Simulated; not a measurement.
Charge is removed step by step from the 6p down level of Pu, starting from [Hg] 5f6 6p(up 3, down 3) 7s2. Calculated with a radial shooting solver on a logarithmic mesh with Libxc functionals: scalar-relativistic Kohn-Sham, r2SCAN, spin-polarised, spherical densities, finite nucleus; open shells are filled with parallel spins first (spin-orbit coupling, left out, can overturn this in heavy ions); meta-GGA in the generalised Kohn-Sham scheme; Fermi nuclear charge, rms radius 5.8948 fm.

removed (e),E - E(0) (eV),eigenvalue (eV),E minus straight line (eV)
0,0.000,-21.408,0.000
0.1,2.177,-22.205,-0.379
0.2,4.434,-23.020,-0.677
0.3,6.774,-23.850,-0.892
0.4,9.197,-24.693,-1.024
0.5,11.705,-25.547,-1.071
0.6,14.299,-26.412,-1.033
0.7,16.980,-27.286,-0.907
0.8,19.749,-28.168,-0.693
0.9,22.606,-29.058,-0.391
1,25.553,-29.954,0.000

Removing the whole electron costs 25.553 eV by Delta-SCF, against 21.408 eV from minus the eigenvalue at the starting occupation. Slater's transition state (half an electron removed) gives 25.547 eV. Integrating minus the eigenvalue over the occupation (Janak's theorem) gives 25.591 eV. In this scalar-relativistic scheme the density is built from large components alone, so the theorem holds only approximately. The mean slope of the eigenvalue, de/dn, is 8.55 eV per electron.

Time and hardware: 11 timed runs behind this took 0.29 to 0.39 s of wall time each (median 0.3 s), on one thread (processor not recorded).
